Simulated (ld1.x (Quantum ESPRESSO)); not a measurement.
Cutoff test, Es (Z = 99), TM

- Element: Es (Z = 99)
- Generator: ld1.x (Quantum ESPRESSO) 7.5
- Type: norm-conserving Troullier–Martins (Kleinman–Bylander form)
- Functional: PBE
- Relativity: scalar-relativistic
- Frozen core: [Xe] 4f14 5d10 5f10
- Valence charge: 11
- Reference configuration: 6s2 6p6 6d1 7s1.5 7p0.5
- Partial waves: 6p (bound): rc 2.50 bohr; 6d (bound): rc 3.25 bohr; 6s (bound): rc 1.90 bohr
- Local potential: the s channel
- Core correction: none

Occupied shells without a wave of their own: 7p, 7s. They enter only through the test configuration that unscreens the potential.

The pseudo-atom Hamiltonian at the reference potential is diagonalised in spherical Bessel functions j_l(qr) that vanish at 20 bohr, with q² up to the cutoff. All-electron valence levels (Ry): 6p -2.0966, 7p -0.1091, 6d -0.1727, 6s -4.6367, 7s -0.3915.

Problem. How do the lowest levels (Ry) of each channel move with the cutoff, and are there ghosts?

Solution.

| cutoff (Ry) | p #1 | p #2 | p #3 | d #1 | s #1 | s #2 | s #3 | f #1 | Σ f·Δε (mRy) |
| --- | --- | --- | --- | --- | --- | --- | --- | --- | --- |
| 8 | -2.0358 | -0.1048 | 0.0305 | -0.1531 | -4.4194 | -0.4477 | -0.0343 | 0.0790 | 856.7 |
| 12 | -2.0932 | -0.1127 | 0.0279 | -0.1711 | -4.4870 | -0.4527 | -0.0353 | 0.0790 | 347.6 |
| 21 | -2.0958 | -0.1137 | 0.0275 | -0.1727 | -4.6186 | -0.4632 | -0.0364 | 0.0790 | 51.2 |
| 30 | -2.0966 | -0.1138 | 0.0275 | -0.1727 | -4.6251 | -0.4685 | -0.0371 | 0.0790 | 25.4 |
| 40 | -2.0966 | -0.1139 | 0.0275 | -0.1727 | -4.6316 | -0.4689 | -0.0372 | 0.0790 | 11.5 |
| 50 | -2.0966 | -0.1139 | 0.0275 | -0.1727 | -4.6359 | -0.4694 | -0.0372 | 0.0790 | 2.2 |
| 70 | -2.0966 | -0.1139 | 0.0275 | -0.1727 | -4.6364 | -0.4698 | -0.0372 | 0.0790 | 0.7 |
| 90 | -2.0966 | -0.1139 | 0.0275 | -0.1727 | -4.6366 | -0.4698 | -0.0372 | 0.0790 | 0.1 |
| 400 | -2.0966 | -0.1139 | 0.0275 | -0.1727 | -4.6367 | -0.4698 | -0.0373 | 0.0790 | 0.0 |

Result: no extra level below or beside the all-electron valence levels (p, d, s, f tested); 10 mRy is reached at 45 Ry and 1 mRy at 70 Ry.

The potential misses its own reference levels by up to 1.1 eV, so it is not fit for use. Its largest configuration-test error is -2536 meV.

The run behind this took 3 s on one thread (processor not recorded).
